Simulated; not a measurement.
Input (B3LYP/LANL2DZ): The .json file is the Basis Set Exchange's LANL2DZ.

Input:
```yaml
crystal:
  periodic: [false, false, false]
  atoms:
    - {symbol: F, position_ang: [-0.00000000, -0.00000000, -1.72817000]}
    - {symbol: F, position_ang: [0.00000000, 0.00000000, 0.00000000]}
    - {symbol: F, position_ang: [0.00000000, 0.00000000, 1.72817000]}
basis:
  gaussian:
    orbitals: LANL2DZ.json
hamiltonian:
  xc: {name: B3LYP}
total_charge: -1
relax: {f_tol: 0.003, max_steps: 120}
```

From the output:

```
reference -8148.91086899 eV, -299.4669509052 hartree; 14, 14 occupied and 13, 13 virtual orbitals, 276 factors
relax step   2: F+E_penalty+E_count = -8148.91078867 eV  Δ(F+E_penalty+E_count) = -8.050e-3 eV  max|allowed force component| = 1.186e-1 eV/Å  Δτ_max = 0.0166 Å  (30 SCF iters, accepted)
these checks for a lower state are left out or cut short: starts, cluster_reference, orbital_swaps, neighbouring_geometries, increment
integrals: 0.00 GiB planned
276 factors; integrals over basis functions are off by at most 8.0e-5 eV
mean field: 0.07 GiB planned
mean field -8148.91178172 eV, -299.4669844473 hartree, gradient 1.6e-5 eV, S^2 0.000000; 0 other end points of the search recorded, 0 dependent functions left out
the calculation of the forces begins
reference -8148.91186206 eV, -299.4669874000 hartree; 14, 14 occupied and 13, 13 virtual orbitals, 276 factors
relax step   3: F+E_penalty+E_count = -8148.91178172 eV  Δ(F+E_penalty+E_count) = -9.930e-4 eV  max|allowed force component| = 5.066e-3 eV/Å  Δτ_max = 0.0081 Å  (22 SCF iters, accepted)
these checks for a lower state are left out or cut short: starts, cluster_reference, orbital_swaps, neighbouring_geometries, increment
integrals: 0.00 GiB planned
276 factors; integrals over basis functions are off by at most 8.0e-5 eV
mean field: 0.07 GiB planned
mean field evaluation 32: about -8148.9203 eV, gradient 6.2e-2 eV
mean field -8148.91178295 eV, -299.4669844926 hartree, gradient 1.6e-5 eV, S^2 0.000000; 0 other end points of the search recorded, 0 dependent functions left out
the calculation of the forces begins
reference -8148.91186330 eV, -299.4669874455 hartree; 14, 14 occupied and 13, 13 virtual orbitals, 276 factors
relax step   4: F+E_penalty+E_count = -8148.91178295 eV  Δ(F+E_penalty+E_count) = -1.234e-6 eV  max|allowed force component| = 2.957e-3 eV/Å  Δτ_max = 0.0006 Å  (18 SCF iters, accepted)
integrals: 0.00 GiB planned
276 factors; integrals over basis functions are off by at most 8.0e-5 eV
mean field: 0.07 GiB planned
mean field -8148.91178295 eV, -299.4669844926 hartree, gradient 1.6e-5 eV, S^2 0.000000; 1 other end points of the search recorded, 0 dependent functions left out
the calculation of the forces begins
reference -8148.91186330 eV, -299.4669874455 hartree; 14, 14 occupied and 13, 13 virtual orbitals, 276 factors
Total energy: -8148.91186330 eV, -299.4669874455 hartree
Atom 0 at     0.000000     0.000000    -1.753466 Å, force     0.000000    -0.000000     0.002957 eV/Å
Atom 1 at    -0.000000    -0.000000    -0.000000 Å, force    -0.000000     0.000000    -0.000000 eV/Å
Atom 2 at     0.000000     0.000000     1.753466 Å, force     0.000000    -0.000000    -0.002957 eV/Å
Dipole moment:    -0.000000    -0.000000    -0.000000 e Å
```

The dipole moment of an ion depends on the origin.

The geometry given is a B3LYP-D3(BJ)/def2-TZVP minimum.
